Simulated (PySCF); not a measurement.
Species: C7H4FN.
Cartesian coordinates in Å at the GFN2-xTB level; atoms count from 1:
```xyz
13
C7H4FN angstrom
N      2.873    1.669    0.417
C      2.323    0.673    0.262
C      1.665   -0.553    0.072
C      0.338   -0.640   -0.045
C     -0.647   -1.709   -0.245
C     -1.685   -0.838   -0.233
C     -0.800    0.322   -0.031
C     -0.902    1.634    0.109
F     -2.089    2.258    0.081
H      2.294   -1.432    0.026
H     -0.553   -2.772   -0.355
H     -2.750   -0.921   -0.329
H     -0.072    2.309    0.254
```

Vertical excitations from PySCF (density fitting, frozen core in the response, grid level 2 and gas phase unless stated; continuum runs use non-equilibrium linear response for the excitations) on a GFN2-xTB geometry. Reference run:

```
                              settings    S1, eV (f)    S2, eV (f)    S3, eV (f)    S4, eV (f)    S5, eV (f)    S6, eV (f)  T1, eV (Tamm–Dancoff)  mean α (au)
PBE0/def2-SVPD, full TDDFT, 6 singlets  3.97 (0.012)  5.04 (0.194)  5.66 (0.374)  6.03 (0.000)  6.13 (0.447)  6.54 (0.000)                   2.79         90.0
```

Q: What do these settings give: (1) B3LYP/aug-cc-pVDZ, grid level 3, full TDDFT, 25 singlets; (2) HSE06/pcseg-1, full TDDFT, 12 singlets?

A: 
| settings | S1, eV (f) | S2, eV (f) | S3, eV (f) | S4, eV (f) | S5, eV (f) | S6, eV (f) | T1, eV (Tamm–Dancoff) | mean α (au) |
| --- | --- | --- | --- | --- | --- | --- | --- | --- |
| B3LYP/aug-cc-pVDZ, grid level 3, full TDDFT, 25 singlets | 3.83 (0.010) | 4.86 (0.163) | 5.49 (0.398) | 5.88 (0.000) | 5.89 (0.410) | 5.92 (0.001) | 2.84 | 93.2 |
| HSE06/pcseg-1, full TDDFT, 12 singlets | 3.94 (0.011) | 5.08 (0.201) | 5.70 (0.371) | 6.02 (0.000) | 6.21 (0.449) | 6.57 (0.000) | – | 80.3 |

(1) S1 moves by -0.14 eV; functional and basis change together, so the shift can't be laid on one. (2) S1 moves by -0.03 eV; functional and basis change together, so the shift can't be laid on one. States are counted by energy in each run and needn't keep their character from row to row.

Q: Give the leading configurations of S1 (H = HOMO, L = LUMO) and the HOMO–LUMO gap of each run.

A: 
```json
{"settings": "PBE0/def2-SVPD, full TDDFT, 6 singlets", "S1 configurations (weight)": "H→L 0.87, H−1→L 0.11", "S1 (eV)": "3.97", "orbital gap (eV)": "5.14", "S1 − gap (eV)": "-1.17"}
{"settings": "B3LYP/aug-cc-pVDZ, grid level 3, full TDDFT, 25 singlets", "S1 configurations (weight)": "H→L 0.87, H−1→L 0.11", "S1 (eV)": "3.83", "orbital gap (eV)": "4.72", "S1 − gap (eV)": "-0.89"}
{"settings": "HSE06/pcseg-1, full TDDFT, 12 singlets", "S1 configurations (weight)": "H→L 0.88, H−1→L 0.10", "S1 (eV)": "3.94", "orbital gap (eV)": "4.38", "S1 − gap (eV)": "-0.44"}
```

Wall times with 13 atoms in the input: TDDFT PBE0/def2-SVPD, 32 s; TDDFT HSE06/pcseg-1, 34 s; TDDFT B3LYP/aug-cc-pVDZ, 70 s. They ran on one thread of Arm Neoverse V1. This isn't a like-for-like benchmark. The hosts were shared, so the times are rough.
